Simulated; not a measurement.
Pb2+, configuration [Hg]. Calculated with a radial shooting solver on a logarithmic mesh with Libxc functionals: Dirac Kohn-Sham, LDA (Slater exchange, Perdew-Wang correlation), spin-unpolarised, spherical densities, finite nucleus; Fermi nuclear charge, rms radius 5.5012 fm.

Unscreened Slater integrals over Kohn-Sham orbitals (cm^-1). Large and small components are both included.

integral          value
F0(6s1/2,6s1/2)   91060
F0(6s1/2,5d5/2)  107030
G2(6s1/2,5d5/2)   24305
F0(6s1/2,5d3/2)  107780
G2(6s1/2,5d3/2)   22173
F0(6s1/2,5p3/2)  111780
G1(6s1/2,5p3/2)  9536.4
F0(5d5/2,5d5/2)  150930
F2(5d5/2,5d5/2)   78539
F4(5d5/2,5d5/2)   52288
F0(5d5/2,5d3/2)  153570
F2(5d5/2,5d3/2)   79875
G2(5d5/2,5d3/2)   79737
G4(5d5/2,5d3/2)   53128
F0(5d5/2,5p3/2)  169010
F2(5d5/2,5p3/2)   85248
G1(5d5/2,5p3/2)  104550
G3(5d5/2,5p3/2)   64912
F0(5d3/2,5d3/2)  156380
F2(5d3/2,5d3/2)   81454
F0(5d3/2,5p3/2)  172890
F2(5d3/2,5p3/2)   88376
G1(5d3/2,5p3/2)  110060
G3(5d3/2,5p3/2)   68371
F0(5p3/2,5p3/2)  196510
F2(5p3/2,5p3/2)  105760

The calculation behind this took 0.14 s (wall time) on one thread (processor not recorded).
